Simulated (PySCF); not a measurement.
H4O4Si, charge +2, singlet, at a GFN2-xTB geometry of the parent state (a state made from the parent by changing its charge); TPSS/STO-3G (PySCF).

Here is a job for PySCF.
```python
from pyscf import gto, scf, dft

mol = gto.Mole()
mol.atom = '''
    O     0.71655418    1.18982663   -0.84296995
    Si   -0.00000000   -0.00000000    0.00000000
    O    -1.02814201    0.71678285    1.03386749
    O    -0.68738808   -0.99172487   -1.08798669
    O     0.99897591   -0.91488460    0.89708915
    H     1.01009778    1.96488292   -0.37378436
    H    -1.39938075    0.19534961    1.73906562
    H    -1.15878807   -0.60533841   -1.81976724
    H     1.54807104   -1.55489412    0.45448598
'''
mol.basis = 'sto-3g'
mol.charge = 2
mol.verbose = 4
mol.build()

mf = dft.RKS(mol)
mf.xc = 'tpss'
mf.kernel()
```

### Question
What does PySCF print? Leave out banner, timings and long lists.

### Answer

```
PySCF version 2.14.0

[INPUT] verbose = 4
[INPUT] num. atoms = 9
[INPUT] num. electrons = 48
[INPUT] charge = 2
[INPUT] spin (= nelec alpha-beta = 2S) = 0
[INPUT] symmetry False subgroup None
[INPUT] Mole.unit = angstrom
[INPUT] Symbol           X                Y                Z      unit          X                Y                Z       unit  Magmom
[...]
nuclear repulsion = 270.793384330784
number of shells = 21
number of NR pGTOs = 99
number of NR cGTOs = 33
basis = sto-3g
ecp = {}

******** <class 'pyscf.dft.rks.RKS'> ********
method = RKS
initial guess = minao
damping factor = 0
level_shift factor = 0
DIIS = <class 'pyscf.scf.diis.CDIIS'>
diis_start_cycle = 1
diis_space = 8
diis_damp = 0
SCF conv_tol = 1e-09
SCF conv_tol_grad = None
SCF max_cycles = 50
direct_scf = True
direct_scf_tol = 1e-13
XC library pyscf.dft.libxc version 7.1.2
    S. Lehtola, C. Steigemann, M. J. T. Oliveira, and M. A. L. Marques,  SoftwareX 7, 1–5 (2018)
XC functionals = tpss
    J. Tao, J. P. Perdew, V. N. Staroverov, and G. E. Scuseria,  Phys. Rev. Lett. 91, 146401 (2003)
    J. P. Perdew, J. Tao, V. N. Staroverov, and G. E. Scuseria,  J. Chem. Phys. 120, 6898 (2004)
    J. Tao, J. P. Perdew, V. N. Staroverov, and G. E. Scuseria,  Phys. Rev. Lett. 91, 146401 (2003)
    J. P. Perdew, J. Tao, V. N. Staroverov, and G. E. Scuseria,  J. Chem. Phys. 120, 6898 (2004)
radial grids:
    Treutler-Ahlrichs [JCP 102, 346 (1995); DOI:10.1063/1.469408] (M4) radial grids

becke partition: Becke, JCP 88, 2547 (1988); DOI:10.1063/1.454033
pruning grids: <function nwchem_prune>
grids dens level: 3
symmetrized grids: False
atomic radii adjust function: <function treutler_atomic_radii_adjust>
small_rho_cutoff = 0
Set gradient conv threshold to 3.16228e-05
Initial guess from minao.
tot grids = 114744
init E= -586.182090054039

WARN: HOMO -0.422373401788981 == LUMO -0.422373291954731

cycle= 1 E= -584.382190353256  delta_E=  1.8  |g|= 0.636  |ddm|= 3.87
[...]
cycle= 2 E= -584.052667928861  delta_E= 0.33  |g|= 1.04  |ddm|=  2.9
[...]
cycle= 3 E= -583.842534850498  delta_E= 0.21  |g|= 1.28  |ddm|= 3.16
[...]
cycle= 4 E= -584.251920901462  delta_E= -0.409  |g|= 0.664  |ddm|= 1.11
[...]
cycle= 5 E= -584.414189955295  delta_E= -0.162  |g|= 0.457  |ddm|= 2.85
[...]
cycle= 6 E= -584.146865660163  delta_E= 0.267  |g|= 0.917  |ddm|=  2.7
[...]
cycle= 7 E= -584.229113013954  delta_E= -0.0822  |g|= 0.74  |ddm|= 2.66
[...]
cycle= 8 E= -584.143732163472  delta_E= 0.0854  |g|= 0.886  |ddm|= 0.707
[...]
[...]
[...]
cycle= 21 E= -584.294176177537  delta_E= -0.288  |g|= 0.723  |ddm|= 1.02
[...]
cycle= 22 E= -584.14366963987  delta_E= 0.151  |g|= 0.874  |ddm|= 2.54
[...]
cycle= 23 E= -583.584850319049  delta_E= 0.559  |g|= 1.27  |ddm|= 2.88
[...]
cycle= 24 E= -584.216257327583  delta_E= -0.631  |g|= 0.712  |ddm|= 2.05
[...]
cycle= 25 E= -584.189777265751  delta_E= 0.0265  |g|= 0.878  |ddm|= 2.48

WARN: HOMO -0.692003068198786 == LUMO -0.691675407901063

cycle= 26 E= -584.289441770426  delta_E= -0.0997  |g|= 0.761  |ddm|= 2.86
[...]
cycle= 27 E= -584.158045204705  delta_E= 0.131  |g|= 0.829  |ddm|= 2.73
[...]
cycle= 28 E= -584.16019077087  delta_E= -0.00215  |g|= 0.874  |ddm|= 2.04
[...]
cycle= 29 E= -584.010004438927  delta_E= 0.15  |g|= 1.01  |ddm|= 0.694
[...]
cycle= 30 E= -584.052266356329  delta_E= -0.0423  |g|= 0.986  |ddm|= 0.159
[...]
cycle= 31 E= -583.938882761606  delta_E= 0.113  |g|= 1.04  |ddm|= 0.55
[...]
cycle= 32 E= -584.040573886196  delta_E= -0.102  |g|= 0.976  |ddm|= 0.534
[...]
cycle= 33 E= -584.159833115582  delta_E= -0.119  |g|= 0.804  |ddm|= 2.86
[...]
cycle= 34 E= -583.746588479789  delta_E= 0.413  |g|= 1.13  |ddm|= 2.39
[...]
cycle= 35 E= -584.009951074078  delta_E= -0.263  |g|= 0.987  |ddm|= 2.82
[...]
cycle= 36 E= -583.500794927339  delta_E= 0.509  |g|= 1.34  |ddm|=  2.9
[...]
cycle= 37 E= -583.931335807036  delta_E= -0.431  |g|= 1.07  |ddm|= 2.82
[...]
cycle= 38 E= -584.005447635961  delta_E= -0.0741  |g|= 1.02  |ddm|= 0.402
[...]
cycle= 39 E= -584.046053143276  delta_E= -0.0406  |g|= 0.973  |ddm|= 0.645
[...]
cycle= 40 E= -583.904150489688  delta_E= 0.142  |g|= 1.08  |ddm|= 0.357
[...]
cycle= 41 E= -584.245954504378  delta_E= -0.342  |g|= 0.74  |ddm|= 1.99
[...]
cycle= 42 E= -584.149013127965  delta_E= 0.0969  |g|= 0.846  |ddm|= 2.85
[...]
cycle= 43 E= -583.484199506076  delta_E= 0.665  |g|= 1.35  |ddm|= 2.61
[...]
cycle= 44 E= -584.139932696216  delta_E= -0.656  |g|= 0.874  |ddm|= 2.75
[...]
cycle= 45 E= -584.252827429398  delta_E= -0.113  |g|= 0.74  |ddm|= 0.555
[...]
cycle= 46 E= -584.144176153927  delta_E= 0.109  |g|= 0.867  |ddm|= 0.534
[...]
cycle= 47 E= -583.94593242591  delta_E= 0.198  |g|= 1.03  |ddm|= 2.31
[...]
cycle= 48 E= -583.963941663836  delta_E= -0.018  |g|= 1.04  |ddm|= 2.79
[...]
cycle= 49 E= -583.550491512845  delta_E= 0.413  |g|= 1.29  |ddm|= 2.88
[...]
cycle= 50 E= -584.199934141843  delta_E= -0.649  |g|= 0.738  |ddm|= 2.12
SCF not converged.
SCF energy = -584.199934141843
```

The run did not converge; its last values are not results.
